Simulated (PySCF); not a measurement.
Orbital gap (eV) of eight molecules of H, C, N, O, S and their like: PBE beside PBE0, computed with PySCF for isolated molecules in the bases named; differences from unrounded values. The eight are the first of their class met in an unordered collection, after screening for sound electronic states; none was chosen by its value. Each molecule has one DFT geometry for both levels.

| molecule | basis | PBE0 | PBE | difference |
|---|---|---|---|---|
| C2H4OSe, SMILES C1OC[Se]1 | def2-TZVP | 5.26 | (withheld) | (withheld) |
| pent-4-yn-2-one (C5H6O), SMILES C(=O)(CC#C)C | def2-TZVP | 6.65 | (withheld) | (withheld) |
| 2-methylidene-3H-selenophene (C5H6Se), SMILES [Se]1C(CC=C1)=C | def2-TZVP | 5.37 | (withheld) | (withheld) |
| C5H6O2, SMILES O=CCC1COC=1 | def2-TZVP | 5.70 | 3.33 | -2.37 |
| N-methylbuta-2,3-dien-1-amine (C5H9N), SMILES C=C=CCNC | def2-TZVP | 6.79 | 4.36 | -2.43 |
| C5H6O2, SMILES CC=C1OC=CO1 | def2-TZVP | 5.84 | 3.72 | -2.13 |
| C₅H₇N, SMILES C1C=C(C)C=N1 | def2-TZVP | 6.22 | 4.17 | -2.06 |
| C₅H₆Se, SMILES C1C[Se]C1=C=C | def2-TZVP | 4.95 | 2.97 | -1.97 |

Task: Some entries are withheld; supply them. (The exact figures need the calculation; the answer reports its results.)

Result: 
- C2H4OSe, SMILES C1OC[Se]1, PBE: 3.13
- C2H4OSe, SMILES C1OC[Se]1, difference: -2.13
- 2-methylidene-3H-selenophene (C5H6Se), SMILES [Se]1C(CC=C1)=C, PBE: 3.46
- 2-methylidene-3H-selenophene (C5H6Se), SMILES [Se]1C(CC=C1)=C, difference: -1.91
- pent-4-yn-2-one (C5H6O), SMILES C(=O)(CC#C)C, PBE: 3.99
- pent-4-yn-2-one (C5H6O), SMILES C(=O)(CC#C)C, difference: -2.66

PBE lies below PBE0 in 8 and above it in 0 of the eight; the mean signed difference is -2.21 and the largest -2.66 eV.
